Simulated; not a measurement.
C2H4AlClO can be A, `O/[C]([AlH2])=C\Cl`, or B, `[Cl][Al]1[CH2]C[O]1`.

Gas-phase electronic energies from the program, PBE0-D4/def2-TZVP geometries. CCSD(T)/CBS is the MP2 limit (def2-TZVPP, def2-QZVPP) plus CCSD(T) − MP2 in def2-TZVPP, frozen cores. DFT in def2-TZVPP. B3LYP here is the variant with VWN-RPA as its local correlation; programs differ in this. One conformer a species, not always the lowest.

Which isomer does CCSD(T)/CBS put lower? Give the gap. (An estimate is asked.)

Computed: B, by 85.6 kcal/mol.

Give E(B) − E(A) in kcal/mol with CCSD(T)/def2-TZVPP, B3LYP, PBE-D4, ωB97M-V, B3LYP-D4, B2PLYP, PBE0-D4. (Estimate.)

The program gave: CCSD(T)/def2-TZVPP -85.6, B3LYP -82.3, PBE-D4 -80.8, ωB97M-V -85.8, B3LYP-D4 -81.7, B2PLYP -84.9, PBE0-D4 -84.8. None reverses the order clearly.

Largest T1 diagnostic: 0.013.

From PBE to PBE0 (25 % exact exchange), in def2-TZVPP and without D4, E(B) − E(A) moves by −4.0 kcal/mol. In def2-TZVPP, CCSD(T) changes the Hartree–Fock value by −1.0 kcal/mol (the triples alone add +1.1 kcal/mol) and MP2 changes it by −4.2 kcal/mol.

Wall-clock times of runs on species here (9 atoms): PBE-D4/def2-TZVPP single point (2 runs), 1.9 to 2.2 s each; CCSD(T)/def2-TZVPP single point (2 runs), 78 to 87 s each. They ran on 4 threads of Arm Neoverse V2. The hosts were shared, so the times are rough. The program was a development build.
